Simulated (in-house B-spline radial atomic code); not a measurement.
# Binding energies in No LXII (No61+)

NIST's tabulated ground configuration is [Kr] 4d5; each binding energy is the energy of the ion with one electron taken from that subshell, relaxed, less that of the parent. All numbers are computed (Dirac-Hartree-Fock, average of configuration; Fermi nucleus of rms radius 5.89892 fm) with an all-electron radial atomic-structure program (B-spline basis), not measured. Energies include first-order Breit, QED and recoil terms.

| subshell | X-ray name | binding energy (eV) | -ε (eV) | relaxation (eV) |
| --- | --- | --- | --- | --- |
| 1s | K | 152790 | 153935.3 | 76.1 |
| 2s | L1 | 32807.8 | 32998.7 | 31.0 |
| 2p1/2 | L2 | 31838 | 32037.7 | 37.4 |
| 2p3/2 | L3 | 25425.5 | 25539.6 | 29.3 |
| 3s | M1 | 11144.8 | 11190.1 | 8.4 |
| 3p1/2 | M2 | 10712.2 | 10758.5 | 9.7 |
| 3p3/2 | M3 | 9140.4 | 9166.7 | 7.3 |
| 4s | N1 | 5159.5 | 5172.9 | 1.4 |
| 4p1/2 | N2 | 4954.8 | 4968.0 | 1.6 |
| 4p3/2 | N3 | 4434.4 | 4441.6 | 1.2 |
| 4d | N4,5 | 4087.8 | 4092.4 | 1.3 |

Relaxation = -ε minus the binding energy without Breit, QED and recoil terms.

Emission lines follow as differences of binding energies, with λ = 12398.42 eV·Å / E:

| line | holes | energy (eV) | wavelength (Å) |
| --- | --- | --- | --- |
| K-L3 | 1s → 2p3/2 | 127364.9 | 0.097346 |
| K-L2 | 1s → 2p1/2 | 120952.4 | 0.10251 |
| K-M3 | 1s → 3p3/2 | 143650.0 | 0.08631 |
| L1-M3 | 2s → 3p3/2 | 23667.4 | 0.52386 |
| L3-M1 | 2p3/2 → 3s | 14280.7 | 0.86819 |

Q: What screening constant σ does Moseley's law, E = (3/4)·13.6057 eV·(Z - σ)², need for K-L3?

A: σ = -9.72.

Moseley's non-relativistic formula needs a falling, then negative, screening constant for heavy elements, because relativity binds the 1s electron more strongly than the formula allows.

Q: What does it cost to remove both a 2s and a 4p1/2 electron?

A: 37894 eV, which is 131.5 eV more than the two single binding energies together.

Q: What does it cost to remove both a 2p3/2 and a 3p1/2 electron?

A: 36379 eV, which is 241.1 eV more than the two single binding energies together.

Q: What does it cost to remove two 1s electrons?

A: 308160 eV, which is 2576 eV more than the two single binding energies together.

Cost: 19 timed runs behind this took 0.3 to 0.75 s of wall time each (median 0.32 s), on one thread (processor not recorded).
